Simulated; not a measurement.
C₂H₆F₂Ge, SMILES `C[C](F)(F)[GeH3]`, relaxed with RKS PBE0-D4/def2-TZVP from a PBE-D4/def2-SVP geometry. The force threshold is 0.005 eV/Å; the program also tests the step.

Charge 0, multiplicity 1.

Start:

```xyz
11

C    -1.093    0.917   -0.396
C    -0.018   -0.113   -0.662
F     0.881    0.396   -1.581
F    -0.595   -1.226   -1.247
Ge    1.034   -0.753    0.930
H    -1.846    0.518    0.310
H    -1.595    1.170   -1.353
H    -0.651    1.837    0.032
H     0.061   -1.391    1.955
H     2.054   -1.802    0.433
H     1.768    0.447    1.579
```

(1) By how much does the energy fall, and how many steps does the optimiser take? (Best estimate.)

(2) Which bonds change most? (Estimate.)

(3) Give the relaxed structure. (Estimate.)

Answers

(1) Computed: 3.00 kJ/mol, in 6 steps, 1 of them rejected.

(2) Computed: C1–H7 from 1.109 to 1.093 Å; C1–H6 from 1.107 to 1.091 Å; C1–H8 from 1.107 to 1.091 Å; Ge5–H9 from 1.550 to 1.535 Å.

(3) Computed: 
```xyz
11

C    -1.080    0.908   -0.388
C    -0.019   -0.118   -0.661
F     0.862    0.388   -1.582
F    -0.598   -1.210   -1.256
Ge    1.028   -0.750    0.926
H    -1.819    0.509    0.308
H    -1.576    1.169   -1.326
H    -0.633    1.805    0.042
H     0.052   -1.372    1.935
H     2.048   -1.787    0.446
H     1.733    0.459    1.556
```

Wall time of a run on this molecule (11 atoms): PBE0-D4/def2-TZVP relaxation, 30 s. It ran on 4 threads of Arm Neoverse V2. The host was shared, and the program was a development build.
